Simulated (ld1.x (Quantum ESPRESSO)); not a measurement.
# Am: excitation energies, all-electron against TM

Am, norm-conserving Troullier–Martins (Kleinman–Bylander form), made with ld1.x (Quantum ESPRESSO) 7.5 (LDA (PZ), scalar-relativistic). Core [Xe] 4f14 5d10 5f6, reference 6s2 6p6 6d1 7s2 7p0. Waves: 6s (bound): rc 1.95 bohr; 6p (bound): rc 1.70 bohr; 6d (bound): rc 3.45 bohr. Local part: the d channel. Core correction: a·sin(br)/r model core inside 1.00 bohr.

Occupied shells without a wave of their own: 7s. They enter only through the test configuration that unscreens the potential, and ld1.x also counts them in the model core charge.

Energies are relative to the spin-unpolarised reference configuration 6s2 6p6 6d1 7s2 7p0; without spin polarisation the order of configurations can differ from experiment.

ld1.x takes every shell without a wave as core, so the model core holds the 7s electrons as well and exchange and correlation see them twice. This cancels in the reference configuration, but the file is broken for other ones, and its errors say nothing about a proper core correction.

| valence configuration | charge | ΔE all-electron (eV) | error AE − PS (meV) |
| --- | --- | --- | --- |
| 6s2 6p6 6d1 7s1 7p0 | +1 | 7.273 | -1687 |
| 6s2 6p6 6d1 7s0 7p0 | +2 | 20.227 | -4699 |
| 6s2 6p6 6d0 7s0 7p0 | +3 | 39.110 | -6753 |
| 6s2 6p6 6d0 7s2 7p0 | +1 | 5.486 | -141 |
| 6s2 6p6 6d2 7s0 7p0 | +1 | 9.293 | -3225 |
| 6s2 6p6 6d1.5 7s1.5 7p0 | 0 | 1.199 | -593 |
| 6s2 6p6 6d1 7s0 7p1 | +1 | 11.766 | -3651 |

These tests converged, but a pseudo level misses the all-electron one widely, so the file describes the atom poorly there or has found another state: 6s2 6p6 6d1 7s1 7p0: 7s by 2.2 eV; 6s2 6p6 6d1 7s0 7p0: empty 7s by 3.9 eV; 6s2 6p6 6d0 7s0 7p0: empty 7s by 5.4 eV (a node warning on the way); 6s2 6p6 6d2 7s0 7p0: empty 7s by 2.7 eV; 6s2 6p6 6d1.5 7s1.5 7p0: 7s by 1.3 eV; 6s2 6p6 6d1 7s0 7p1: empty 7s by 2.9 eV.

The potential misses its own reference levels by up to 1.2 eV, so it is not fit for use.

Time and hardware: the calculation behind this needed 3 s of wall time on one thread (processor not recorded).
